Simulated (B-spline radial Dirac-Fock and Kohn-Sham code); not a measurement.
# Md³⁺: L2-M23M23 lines in intermediate coupling

System: mendelevium as Md³⁺, [Rn] 5f11 7p1 (an excited configuration).

Input file task.json (cfg lists n, l and occupation; rrms is the nuclear radius in fm):

```json
{"items": [{
  "Z": 101,
  "q": 3,
  "cfg": [[1, 0, 2], [2, 0, 2], [2, 1, 6], [3, 0, 2], [3, 1, 6], [3, 2, 10], [4, 0, 2], [4, 1, 6], [4, 2, 10], [4, 3, 14], [5, 0, 2], [5, 1, 6], [5, 2, 10], [5, 3, 11], [6, 0, 2], [6, 1, 6], [7, 1, 1]],
  "A": 258,
  "rrms": 5.8921,
  "do": ["binding", "quiet", "double"]
}]}
```

Launch: `python xray_run.py task.json out`

The computed values come from an atomic code on a B-spline grid: Dirac-Fock energy differences between relaxed states, corrected for Breit and QED terms. The two-hole levels come from diagonalising the Coulomb interaction among the jj configurations; intensities are independent-particle Coulomb rates. Kinetic energies are from the vacuum level. Electron correlation is not included. Open outer shells are spectators and are not coupled to the holes.

| kinetic energy (eV) | J | leading jj holes (weight) | leading LS term (weight) | intensity (%) |
| --- | --- | --- | --- | --- |
| 13244.5 | 0 | M2M2 (1.00) | ³P0 (0.66) | 30.7 |
| 14708.8 | 2 | M2M3 (1.00) | ¹D2 (0.67) | 46.7 |
| 14722.3 | 1 | M2M3 (1.00) | ³P1 (1.00) | 21.7 |
| 16143.0 | 0 | M3M3 (1.00) | ¹S0 (0.66) | 0.5 |
| 16170.6 | 2 | M3M3 (1.00) | ³P2 (0.67) | 0.4 |

The strongest line, by its leading LS label ¹D2, lies at 14708.8 eV. The mean weight of the leading component is 1.00 in jj and 0.73 in LS coupling, so jj labels describe these levels better.
